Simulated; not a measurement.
Two structures of CH$_{4}$Cl$_{2}$Ge, singlet, reached by relaxing down either side of one saddle point (PBE0-D4/def2-TZVP). Energies are electronic, without zero-point energy. Computed with an electronic-structure code (basis: def2-TZVPP and def2-QZVPP); correlated methods freeze the cores. Filled d shells of the heavier atoms are correlated. The def2 sets are not built for correlating such inner shells, so the correlated values are less sure here. Extrapolation: Hartree–Fock as exp(−7.88 √X), correlation as X^−2.97. First:

```
8
angstrom
Ge -0.1432 0.3163 -1.3245
C 1.2079 0.0785 0.1110
H -2.2128 -0.5486 0.3185
Cl -1.8028 -1.7099 -0.0847
Cl -1.4872 1.6855 -0.1347
H 1.8665 -0.7638 -0.1142
H 1.8125 0.9929 0.1322
H 0.7591 -0.0509 1.0963
```

Second:

```xyz
8
angstrom
Ge -1.0266 0.1553 -1.8769
C 1.0198 -0.2880 0.7869
H 0.1188 -0.8831 0.9397
Cl -2.6334 -0.9091 -0.8465
Cl -1.4588 2.1988 -1.2338
H 1.5306 -0.6074 -0.1231
H 0.7600 0.7689 0.7199
H 1.6897 -0.4353 1.6338
```

(1) Which bonds change from the first to the second?

(2) Give the saddle point's structure and its height above each. (To be estimated.)

The search had been set up for a 1,1-elimination (forming C2–H3, breaking Ge1–C2, Ge1–H3); from that guess it ended on this step instead.

T1 diagnostic: at most 0.012.

Results:

(1) CH₃ClGe ([CH3][Ge][Cl]) + HCl → GeCl₂ + CH₄; bonds formed: Ge1–Cl4, C2–H3; bonds broken: Ge1–C2, H3–Cl4.

(2) By the calculation: 0.607 eV above the first and 1.931 eV above the second (CCSD(T) at an estimated basis limit (MP2 extrapolated from triple and quadruple zeta, plus CCSD(T) − MP2 in triple zeta)).
```tsv
atom	x (Å)	y (Å)	z (Å)
Ge1	-0.3939	0.3389	-1.4269
C2	0.8058	-0.1220	0.2874
H3	-0.5952	-0.7551	0.2334
Cl4	-1.8873	-1.3235	-0.1711
Cl5	-1.2698	2.1559	-0.5362
H6	1.4387	-0.9932	0.1133
H7	1.4071	0.7852	0.1601
H8	0.4947	-0.0861	1.3400
```

Labels in which every atom is bracketed show which atoms are joined, not bond orders.

For scale, one of the runs: CCSD(T)/def2-TZVPP, 219 basis functions, launched by `dft run in.yaml --threads 4 --pin off --events-out ev --progress --plain --max-ram 9574MiB`. Hardware: 4 CPU threads of an Arm Neoverse V1, shared host. Wall time 120 s; peak host memory 3.1 GiB.
